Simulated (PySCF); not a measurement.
# Dipole moment and polarisability of `C#C/C=C1C=C/1C`

Species: C₇H₆.
Geometry (GFN2-xTB, Å), atoms numbered from 1 in this order:
```xyz
13
C7H6 angstrom
C      2.9534   -0.7318    0.4547
C      2.1708    0.1641    0.2878
C      1.2547    1.2196    0.0925
C     -0.0392    0.9983   -0.0712
C     -1.4056    1.4229   -0.2864
C     -1.1832    0.1172   -0.1722
C     -1.6631   -1.2633   -0.1501
H      3.6401   -1.5108    0.6000
H      1.6583    2.2237    0.0829
H     -2.0836    2.2289   -0.4303
H     -1.1650   -1.8338   -0.9347
H     -1.4005   -1.7238    0.8029
H     -2.7415   -1.3107   -0.2936
```

Level: PBE0/def2-SVPD (PySCF), static field, nuclei fixed, core orbitals frozen in the response. The polarisability tensor in these axes (au):

```
x   114.82 -10.95   9.61
y   -10.95  83.85  -3.67
z     9.61  -3.67  51.96
```

Task: What are the eigenvalues, a third of the trace, and Δα (Δα² = ½Σ(αi − αj)² over the three pairs)?

Result: Principal values 50.40, 80.38 and 119.85 au; mean 83.54 au = 12.38 Å³ = 13.77 × 10⁻⁴⁰ C²·m²/J; Δα = 60.34 au (72 % of the mean).

Task: What is the dipole moment, and where does it point?

Result: (-3.60, -0.45, -0.47) D, 3.65 D in size, pointing from the negative to the positive side. Measured along this direction, the outermost atoms are H8 at the negative end and H13 at the positive end.

Task: Give the principal axes and the span of the nuclei along them.

Result: Largest value along (0.94, -0.30, 0.15), where the nuclei span 6.67 Å; middle along (0.31, 0.95, -0.02), 4.71 Å; least along (-0.14, 0.06, 0.99), 1.76 Å. The response follows the extents in order.

Task: Find the Langevin capture rate constant for O2+ (31.990 u) meeting this molecule (90.047 u), k = 2.342 × 10⁻⁹ cm³/s × √(α in Å³ / reduced mass in u).

Result: The reduced mass is 23.60 u, so k = 1.70 × 10⁻⁹ cm³/s. The formula leaves out the permanent dipole, which adds to the capture rate.

Task: Refractivity n − 1 of an ideal gas of it at 273.15 K and 1 atm, from the electronic α?

Result: N = p/kT = 2.6868 × 10¹⁹ cm⁻³, so n − 1 = 2π × N × 12.38 × 10⁻²⁴ cm³ = 2090 × 10⁻⁶ at long wavelengths, for an ideal gas.

Task: What are the principal values of the traceless quadrupole moment, Θ = ½Σq(3rr − r²1), about the centre of nuclear charge?

Result: -6.67, -0.04, 6.72 D·Å. The values depend on the origin, since the dipole doesn't vanish. The electronic extent ⟨r²⟩ about the same centre is 869 bohr², a root-mean-square distance of 2.25 Å for the 48 electrons.

Task: Molar refractivity from α?

Result: Lorentz–Lorenz: R = (4π/3)N_A α = 2.5225 cm³/(mol·Å³) × 12.38 Å³ = 31.2 cm³/mol, in the limit of long wavelengths.

Isolated species at its GFN2-xTB geometry, gas phase.

The TDDFT PBE0/def2-SVPD run behind this (13 atoms in its input) took 75 s on one thread (processor not recorded).
